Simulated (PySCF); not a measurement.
# Finite-field polarisability of Bi⁺ (bismuth, charge +1)

[Xe] 4f14 5d10 6s2 6p2, high-spin 3P determinant. Calculation: PySCF 2.14, in def2-TZVPPD with the def2 core potential (60 electrons) (7s5p4d2f, 56 functions); a scalar-relativistic core potential. Frozen: 5s2 5p6 5d10. Energy changes in a uniform field (μhartree):

| axis | F (au) | HF | MP2 | CCSD | CCSD(T) |
| --- | --- | --- | --- | --- | --- |
| x | 0.0029 | -102.061 | -101.371 | -101.226 | -101.207 |
| x | 0.0058 | -408.278 | -405.517 | -404.934 | -404.857 |
| y | 0.0026 | -98.987 | -98.536 | -98.447 | -98.443 |
| y | 0.0052 | -396.122 | -394.316 | -393.960 | -393.944 |

By symmetry the remaining axis equals y.

Q: Derive α along x at CCSD(T) from the two fields.

A: With ΔE = −αF²/2 − γF⁴/24, α = −(16 ΔE(F) − ΔE(2F))/(6F²) = 24.07 bohr³.

Q: And the mean polarisability at each level?

A: The components xx, yy, zz at CCSD(T) are 24.07, 29.12, 29.12, the third axis being equal by symmetry to one of the two computed. Means: HF 27.61, MP2 27.47, CCSD 27.44, CCSD(T) 27.44 bohr³.

Spin-orbit coupling is strong in this species (close to jj coupling), so the high-spin LS determinant is a model state, not a physical level.
